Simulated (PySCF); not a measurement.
Isomers of C5H5NO2.

All values: PBE0/def2-SVPD (PySCF) at GFN2-xTB geometries, gas phase, one conformer each. Core orbitals are frozen in the response; Δα² is half the sum of the squared differences of the principal polarisabilities.

Question: Rank by HOMO–LUMO gap, highest first.
A. `[N:1]#[C:2][CH2:3]/[CH:4]=[CH:5]\[C:6](=[O:7])[OH:8]` with C2–C3–C4–C5 123°, C4–C5–C6–O7 3°, C5–C6–O8–H 180°
B. `[CH2:1]=[C:2]([C:3]#[N:4])[C:5](=[O:6])[O:7][CH3:8]` with C1–C2–C5–O6 0°, C2–C5–O7–C8 180° (mecrylate)
C. `[CH2:1]=[C:2]([CH2:3][C:4]#[N:5])[C:6](=[O:7])[OH:8]` with C1–C2–C3–C4 -32°, C1–C2–C6–O7 174°, C2–C6–O8–H 179°
D. `[CH3:1][O:2][C:3](=[O:4])/[CH:5]=[CH:6]/[C:7]#[N:8]` with C1–O2–C3–O4 0°, O2–C3–C5–C6 180°

Answer: C (6.66 eV), A (6.45 eV), B (6.17 eV), D (5.92 eV).

Question: Rank by mean static polarisability, lowest first.
A. `[CH2:1]=[C:2]([CH2:3][C:4]#[N:5])[C:6](=[O:7])[OH:8]` with C1–C2–C3–C4 -32°, C1–C2–C6–O7 174°, C2–C6–O8–H 179°
B. `[CH3:1][O:2][C:3](=[O:4])/[CH:5]=[CH:6]/[C:7]#[N:8]` with C1–O2–C3–O4 0°, O2–C3–C5–C6 180°
C. `[N:1]#[C:2][CH2:3]/[CH:4]=[CH:5]\[C:6](=[O:7])[OH:8]` with C2–C3–C4–C5 123°, C4–C5–C6–O7 3°, C5–C6–O8–H 180°

Answer: A (10.18 Å³), C (10.50 Å³), B (11.25 Å³).

All values together:

```
         SMILES  μ (D)  HOMO (eV)  LUMO (eV)  α (Å³)  Δα (Å³)
  C=COC(=O)CC#N   3.56      -7.98      -1.24   10.52     4.47
N#CC/C=C\C(=O)O   4.34      -8.56      -2.10   10.50     6.08
COC(=O)/C=C/C#N   4.09      -8.75      -2.82   11.25     9.94
C=C(CC#N)C(=O)O   3.86      -8.69      -2.03   10.18     5.00
C=C(C#N)C(=O)OC   2.27      -8.68      -2.51   10.53     5.71
```

Conformers: `[CH2:1]=[CH:2][O:3][C:4](=[O:5])[CH2:6][C:7]#[N:8]` with C1–C2–O3–C4 180°, C2–O3–C4–O5 2°, O3–C4–C6–C7 74°; `[N:1]#[C:2][CH2:3]/[CH:4]=[CH:5]\[C:6](=[O:7])[OH:8]` with C2–C3–C4–C5 123°, C4–C5–C6–O7 3°, C5–C6–O8–H 180°; `[CH3:1][O:2][C:3](=[O:4])/[CH:5]=[CH:6]/[C:7]#[N:8]` with C1–O2–C3–O4 0°, O2–C3–C5–C6 180°; `[CH2:1]=[C:2]([CH2:3][C:4]#[N:5])[C:6](=[O:7])[OH:8]` with C1–C2–C3–C4 -32°, C1–C2–C6–O7 174°, C2–C6–O8–H 179°; `[CH2:1]=[C:2]([C:3]#[N:4])[C:5](=[O:6])[O:7][CH3:8]` with C1–C2–C5–O6 0°, C2–C5–O7–C8 180°.

Cost: 5 timed runs behind this (TDDFT PBE0/def2-SVPD; inputs of 13 atoms) needed 23 to 61 s of wall time each (median 34 s), on one thread of various AMD EPYC, Arm Neoverse and Intel Xeon processors. The hosts were shared with other jobs.
